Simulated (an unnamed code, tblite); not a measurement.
Cost and result up the ladder for Cu(CO)(SH) (CHCuOS) (5 atoms). Charge 0, multiplicity 1. Geometry: r2SCAN-D4/def2-SVP.

| atom | x (Å) | y (Å) | z (Å) |
| --- | --- | --- | --- |
| Cu1 | -0.2193 | 0.0766 | -0.1454 |
| C2 | 0.1054 | -1.6309 | -0.5648 |
| O3 | 0.3244 | -2.7203 | -0.8231 |
| S4 | -0.6274 | 2.1104 | 0.3357 |
| H5 | 0.4170 | 2.1643 | 1.1976 |

The unnamed code on 4 threads of Arm Neoverse V2 on a shared host; xTB runs through tblite on one thread. Times are rough, summed over both states, and most runs start from the orbitals of an earlier one. PBE0-D4/def2-TZVP serves as the yardstick here, not as an exact answer. The other state is a doublet.

The xTB rows come from tblite.

Raw xTB energies of ions are shifted by several eV.

```tsv
level	functions	vertical IE (eV)	difference from PBE0-D4/def2-TZVP (eV)
GFN2-xTB	27	13.51	4.89
r2SCAN-D4/def2-TZVP	150	8.71	0.10
GFN1-xTB	28	14.24	5.62
PBE0-D4/def2-TZVP	150	8.61	0.00
PBE-D4/def2-TZVP	150	8.74	0.12
```

Estimate how long each takes.

PBE-D4/def2-TZVP 2.9 s; PBE0-D4/def2-TZVP 4.3 s; r2SCAN-D4/def2-TZVP 8.1 s. On shared hardware such times vary by a factor of up to 3.
